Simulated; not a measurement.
# Molecular dynamics of CH9NOSi

Input:

```yaml
crystal:
  periodic: [false, false, false]
  atoms:
    - { symbol: Si, position_ang: [0.265564, 0.85797, 0.01596] }
    - { symbol: "N", position_ang: [-1.072324, -0.276064, 0.854136] }
    - { symbol: H, position_ang: [1.602961, 0.718927, 0.657986] }
    - { symbol: H, position_ang: [-0.104544, 1.105495, -1.418142] }
    - { symbol: O, position_ang: [-0.13088, 2.368652, 0.735719] }
    - { symbol: H, position_ang: [-0.460719, -1.015448, 0.174201] }
    - { symbol: C, position_ang: [0.768265, -1.321978, -0.787603] }
    - { symbol: H, position_ang: [-2.0657, -0.08834, 0.651195] }
    - { symbol: H, position_ang: [-0.957465, -0.407315, 1.870092] }
    - { symbol: H, position_ang: [-0.836543, 2.873875, 0.2918] }
    - { symbol: H, position_ang: [1.319842, -2.030052, -0.126454] }
    - { symbol: H, position_ang: [1.537547, -0.855906, -1.441555] }
    - { symbol: H, position_ang: [0.133798, -1.929713, -1.477434] }
basis:
  gaussian: { orbitals: def2-SVP }
hamiltonian:
  xc: blyp
md:
  timestep: 0.5
  n_steps: 200
  ensemble: nve
  temperature: 300.0
  initial_velocities: maxwell_boltzmann
  seed: 2522
```

Run as:

```bash
$ dft run input.yaml --threads 2 --pin off --max-ram 3072MiB --backend cpu --events-out ev --progress --plain --runs-dir out
```

It starts at the highest image of a converged band. Of that band: Neighbouring images differ by up to 2.6 eV, so the band resolves the path poorly. A vibrational analysis at the climbing image gives one clearly imaginary mode, 1059i cm⁻¹: a first-order saddle point.

Output, in part (one step line in 7, the closing report, with atoms numbered from 0):

```
md step     0: t =     0.00 fs  T =   300.0 K  F+E_penalty+E_count = -12589.26283476 eV  E_kin = 0.426558 eV  conserved = -12588.83627676 eV  (30 SCF iters)
md step     7: t =     3.50 fs  T =   186.0 K  F+E_penalty+E_count = -12589.09947469 eV  E_kin = 0.264444 eV  conserved = -12588.83503089 eV  (32 SCF iters)
md step    14: t =     7.00 fs  T =    85.0 K  F+E_penalty+E_count = -12588.95434660 eV  E_kin = 0.120817 eV  conserved = -12588.83352992 eV  (31 SCF iters)
md step    21: t =    10.50 fs  T =   140.4 K  F+E_penalty+E_count = -12589.03428163 eV  E_kin = 0.199671 eV  conserved = -12588.83461023 eV  (31 SCF iters)
md step    28: t =    14.00 fs  T =   164.0 K  F+E_penalty+E_count = -12589.06848126 eV  E_kin = 0.233172 eV  conserved = -12588.83530921 eV  (32 SCF iters)
md step    35: t =    17.50 fs  T =   129.9 K  F+E_penalty+E_count = -12589.01924278 eV  E_kin = 0.184752 eV  conserved = -12588.83449091 eV  (31 SCF iters)
md step    42: t =    21.00 fs  T =   246.2 K  F+E_penalty+E_count = -12589.18374728 eV  E_kin = 0.350093 eV  conserved = -12588.83365473 eV  (31 SCF iters)
md step    49: t =    24.50 fs  T =   650.9 K  F+E_penalty+E_count = -12589.76317685 eV  E_kin = 0.925527 eV  conserved = -12588.83764947 eV  (31 SCF iters)
md step    56: t =    28.00 fs  T =   647.2 K  F+E_penalty+E_count = -12589.75625144 eV  E_kin = 0.920159 eV  conserved = -12588.83609292 eV  (30 SCF iters)
md step    63: t =    31.50 fs  T =   712.7 K  F+E_penalty+E_count = -12589.84745435 eV  E_kin = 1.013345 eV  conserved = -12588.83410931 eV  (32 SCF iters)
md step    70: t =    35.00 fs  T =  1027.3 K  F+E_penalty+E_count = -12590.29740434 eV  E_kin = 1.460741 eV  conserved = -12588.83666368 eV  (31 SCF iters)
md step    77: t =    38.50 fs  T =  1071.7 K  F+E_penalty+E_count = -12590.35339291 eV  E_kin = 1.523779 eV  conserved = -12588.82961425 eV  (29 SCF iters)
md step    84: t =    42.00 fs  T =  1388.0 K  F+E_penalty+E_count = -12590.80809742 eV  E_kin = 1.973486 eV  conserved = -12588.83461157 eV  (31 SCF iters)
md step    91: t =    45.50 fs  T =  1478.7 K  F+E_penalty+E_count = -12590.93739937 eV  E_kin = 2.102437 eV  conserved = -12588.83496233 eV  (30 SCF iters)
md step    98: t =    49.00 fs  T =  1481.0 K  F+E_penalty+E_count = -12590.94006887 eV  E_kin = 2.105843 eV  conserved = -12588.83422595 eV  (29 SCF iters)
md step   105: t =    52.50 fs  T =  1761.7 K  F+E_penalty+E_count = -12591.34298691 eV  E_kin = 2.504908 eV  conserved = -12588.83807894 eV  (30 SCF iters)
md step   112: t =    56.00 fs  T =  1577.3 K  F+E_penalty+E_count = -12591.07561537 eV  E_kin = 2.242765 eV  conserved = -12588.83285066 eV  (32 SCF iters)
md step   119: t =    59.50 fs  T =  1830.9 K  F+E_penalty+E_count = -12591.44412521 eV  E_kin = 2.603305 eV  conserved = -12588.84081978 eV  (30 SCF iters)
md step   126: t =    63.00 fs  T =  1785.3 K  F+E_penalty+E_count = -12591.37894099 eV  E_kin = 2.538452 eV  conserved = -12588.84048921 eV  (30 SCF iters)
md step   133: t =    66.50 fs  T =  1608.9 K  F+E_penalty+E_count = -12591.12238612 eV  E_kin = 2.287576 eV  conserved = -12588.83480996 eV  (31 SCF iters)
md step   140: t =    70.00 fs  T =  1810.9 K  F+E_penalty+E_count = -12591.41343899 eV  E_kin = 2.574873 eV  conserved = -12588.83856629 eV  (30 SCF iters)
md step   147: t =    73.50 fs  T =  1560.7 K  F+E_penalty+E_count = -12591.05390914 eV  E_kin = 2.219070 eV  conserved = -12588.83483910 eV  (30 SCF iters)
md step   154: t =    77.00 fs  T =  1651.3 K  F+E_penalty+E_count = -12591.18359485 eV  E_kin = 2.347890 eV  conserved = -12588.83570534 eV  (30 SCF iters)
md step   161: t =    80.50 fs  T =  1721.6 K  F+E_penalty+E_count = -12591.28420173 eV  E_kin = 2.447899 eV  conserved = -12588.83630303 eV  (31 SCF iters)
md step   168: t =    84.00 fs  T =  1574.7 K  F+E_penalty+E_count = -12591.07202796 eV  E_kin = 2.238945 eV  conserved = -12588.83308344 eV  (30 SCF iters)
md step   175: t =    87.50 fs  T =  1587.0 K  F+E_penalty+E_count = -12591.09252321 eV  E_kin = 2.256489 eV  conserved = -12588.83603410 eV  (30 SCF iters)
md step   182: t =    91.00 fs  T =  1488.4 K  F+E_penalty+E_count = -12590.95017915 eV  E_kin = 2.116354 eV  conserved = -12588.83382520 eV  (31 SCF iters)
md step   189: t =    94.50 fs  T =  1671.2 K  F+E_penalty+E_count = -12591.21408151 eV  E_kin = 2.376255 eV  conserved = -12588.83782618 eV  (29 SCF iters)
md step   196: t =    98.00 fs  T =  1746.3 K  F+E_penalty+E_count = -12591.32161545 eV  E_kin = 2.482992 eV  conserved = -12588.83862359 eV  (30 SCF iters)
md step   200: t =   100.00 fs  T =  1646.8 K  F+E_penalty+E_count = -12591.17726108 eV  E_kin = 2.341524 eV  conserved = -12588.83573696 eV  (28 SCF iters)
Total energy: -12591.17768427 eV, -462.7172452903 hartree
Atom 0 at    -0.265329     1.343765     0.432008 Å, force    -0.643893    -0.554973    -0.502452 eV/Å
Atom 1 at    -1.460544     0.366766     1.294008 Å, force     1.132802     1.021158    -0.048791 eV/Å
Atom 2 at     1.048570     0.678868     0.682954 Å, force    -0.037701    -0.136203    -0.047629 eV/Å
Atom 3 at    -0.782229     1.318323    -1.015784 Å, force     0.398335     0.213245     0.313158 eV/Å
Atom 4 at     0.035936     2.946526     0.864849 Å, force     0.394305    -1.494797     1.387595 eV/Å
Atom 5 at     1.240390    -4.413305    -1.742688 Å, force     1.617207     2.513515    -0.473933 eV/Å
Atom 6 at     1.891544    -3.405141    -2.047820 Å, force    -1.764071    -1.385765     1.117806 eV/Å
Atom 7 at    -2.358363     0.108790     0.924975 Å, force    -0.732839     0.048727    -0.427301 eV/Å
Atom 8 at    -1.063933    -0.416828     1.786420 Å, force     0.230244    -0.524748     0.593378 eV/Å
Atom 9 at    -0.249062     3.587360     0.243570 Å, force    -0.741260     1.429439    -1.267318 eV/Å
Atom 10 at     2.596130    -3.038434    -1.277915 Å, force    -0.804377     0.134868     0.948439 eV/Å
Atom 11 at     1.219898    -2.582430    -2.438186 Å, force     0.568307    -0.662829     0.232654 eV/Å
Atom 12 at     2.671861    -3.688473    -2.719237 Å, force     0.382941    -0.601636    -1.825607 eV/Å
Dipole moment:    -0.199435    -0.126601    -0.204984 e Å
```

All steps were run. The conserved energy stayed within 0.56 meV per atom of its start (net change 0.042 meV per atom), so the integration is sound. The kinetic energy rose, since the run started high on the potential surface and went downhill. It ends in pieces (CH4 + H5NOSi), so much of that is their flight and rotation, not heat. A run of 0.1 ps of so small a system gives no equilibrium averages. The orbitals stay closed-shell, which can raise the energy where a bond breaks towards radicals; this wasn't checked here.

Between its relaxed ends the band would form Si1–C7, N2–H6 and break Si1–N2, H6–C7. These pairs go: Si1–C7 2.38 → 5.78 Å, N2–H6 1.18 → 6.27 Å, Si1–N2 1.94 → 1.77 Å, H6–C7 1.59 → 1.24 Å. In the last frame they stand as before the step (other bonds may differ from the relaxed reactants and products). It ends as CH4 + H5NOSi. Pairs count as bonded within 1.25 times the sum of covalent radii (0.12 Å more for H–H).

Last frame:

```xyz
13
Properties=species:S:1:pos:R:3
Si -0.265 1.344 0.432
N -1.460 0.367 1.294
H 1.049 0.679 0.683
H -0.782 1.318 -1.016
O 0.036 2.946 0.865
H 1.240 -4.413 -1.743
C 1.891 -3.405 -2.048
H -2.358 0.109 0.925
H -1.064 -0.417 1.786
H -0.249 3.587 0.244
H 2.596 -3.038 -1.278
H 1.220 -2.582 -2.438
H 2.672 -3.688 -2.719
```

Run time: 3.9 min on 2 threads of Intel(R) Xeon(R) Platinum 8488C (Sapphire Rapids), with other jobs on the host, peak memory 0.15 GiB.
